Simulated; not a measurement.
Values are calculated unless marked as measured or tabulated.
Mn3+, configuration [Ar] 3d4. Level of theory: Dirac Kohn-Sham, BLYP, spin-unpolarised, spherical densities, point nucleus; open shells fill j = l - 1/2 first (a radial shooting solver on a logarithmic mesh with Libxc functionals).

Unscreened Slater integrals over Kohn-Sham orbitals (eV). Large and small components are both included. Empty in this configuration: 3d5/2.

| integral | value |
|---|---|
| F0(3d3/2,3d3/2) | 23.953 |
| F2(3d3/2,3d3/2) | 11.189 |
| F0(3d3/2,3p3/2) | 25.550 |
| F2(3d3/2,3p3/2) | 12.159 |
| G1(3d3/2,3p3/2) | 15.062 |
| G3(3d3/2,3p3/2) | 9.1528 |
| F0(3d3/2,3p1/2) | 25.662 |
| G1(3d3/2,3p1/2) | 15.143 |
| F0(3d3/2,3s1/2) | 26.170 |
| G2(3d3/2,3s1/2) | 11.501 |
| F0(3d3/2,3d5/2) | 23.915 |
| F2(3d3/2,3d5/2) | 11.172 |
| G2(3d3/2,3d5/2) | 11.164 |
| G4(3d3/2,3d5/2) | 6.9667 |
| F0(3p3/2,3p3/2) | 27.561 |
| F2(3p3/2,3p3/2) | 13.815 |
| F0(3p3/2,3p1/2) | 27.691 |
| G2(3p3/2,3p1/2) | 13.870 |
| F0(3p3/2,3s1/2) | 28.266 |
| G1(3p3/2,3s1/2) | 18.750 |
| F0(3p3/2,3d5/2) | 25.506 |
| F2(3p3/2,3d5/2) | 12.139 |
| G1(3p3/2,3d5/2) | 15.044 |
| G3(3p3/2,3d5/2) | 9.1410 |
| F0(3p1/2,3p1/2) | 27.825 |
| F0(3p1/2,3s1/2) | 28.405 |
| G1(3p1/2,3s1/2) | 18.832 |
| F0(3p1/2,3d5/2) | 25.618 |
| G3(3p1/2,3d5/2) | 9.1754 |
| F0(3s1/2,3s1/2) | 29.040 |
| F0(3s1/2,3d5/2) | 26.124 |
| G2(3s1/2,3d5/2) | 11.481 |
| F0(3d5/2,3d5/2) | 23.877 |
| F2(3d5/2,3d5/2) | 11.155 |
| F4(3d5/2,3d5/2) | 6.9612 |

Run time: the calculation behind this took 0.12 s of wall time on one thread (processor not recorded).
